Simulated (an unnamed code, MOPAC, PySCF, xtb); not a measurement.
Dimer: HF (SMILES F) (first 2 atoms) with CHF3 (SMILES FC(F)F); geometry from B3LYP-D3(BJ)/def2-TZVP, rigid monomers moved along the line of their centres of mass till H2···F3 is 1.83 Å.
(charge 0, multiplicity 1):
```
atom    x (Å)    y (Å)    z (Å)
----  -------  -------  -------
F      0.2502   0.2326  -0.1442
H     -0.0247   0.9142   0.4229
F     -0.1677   1.1236   2.2358
C      0.2165  -0.0516   2.8006
F     -0.8233  -0.5347   3.4839
F      1.2103   0.2111   3.6520
H      0.5347  -0.7448   2.0234
```

```tsv
level	interaction energy (kcal/mol)	minus MP2/CBS(aug-cc-pVDZ, aug-cc-pVTZ) + ΔCCSD(T)/aug-cc-pVDZ	cost
GFN-FF	-1.64	0.68	-
AM1	-0.35	1.98	-
GFN1-xTB	-3.12	-0.79	-
GFN2-xTB	-2.17	0.15	-
HF/6-31G*	-1.02	1.31	-
PBE-D4/def2-TZVPPD	-2.25	0.07	×1
r2SCAN/def2-TZVPPD	-2.75	-0.43	×2
B3LYP/6-31G* (no counterpoise)	-6.36	-4.03	-
PBE0/def2-TZVPPD	-1.97	0.35	×1
PBE0-D4/def2-TZVPPD	-2.42	-0.10	×1
MP2/6-31G*	-1.11	1.21	-
MP2/aug-cc-pVTZ	-1.96	0.36	×1
CCSD(T)/aug-cc-pVDZ	-1.69	0.63	×10
MP2/CBS(aug-cc-pVDZ, aug-cc-pVTZ) + ΔCCSD(T)/aug-cc-pVDZ	-2.32	0.00	×10
```

 The comparison column counts from a level with limits of its own.

The rows run from -6.36 (B3LYP/6-31G* (no counterpoise)) to -0.35 kcal/mol (AM1). The dispersion term adds -0.45 in PBE0-D4.

Counterpoise-corrected where a basis set is named; no monomer relaxation. Rows marked so take none.

Cores are frozen in the correlated methods. CBS: X⁻³ extrapolation of the correlation energy, Hartree–Fock from the larger set. Rows in 6-31G* carry no dispersion term and start afresh at each structure (6-31G* with six Cartesian d functions). MP2/6-31G* freezes PySCF's default core. The state that AM1 reach isn't checked.

Run with the unnamed code with Gaussian orbitals; MOPAC for AM1 (differences of heats of formation); PySCF for 6-31G* rows, the dispersion terms; xtb for the GFN methods.

Costs are rough ratios of core time to PBE/def2-TZVPPD (about 7 s over the structures, on one shared machine); a dash marks a level with no comparable run of its own.
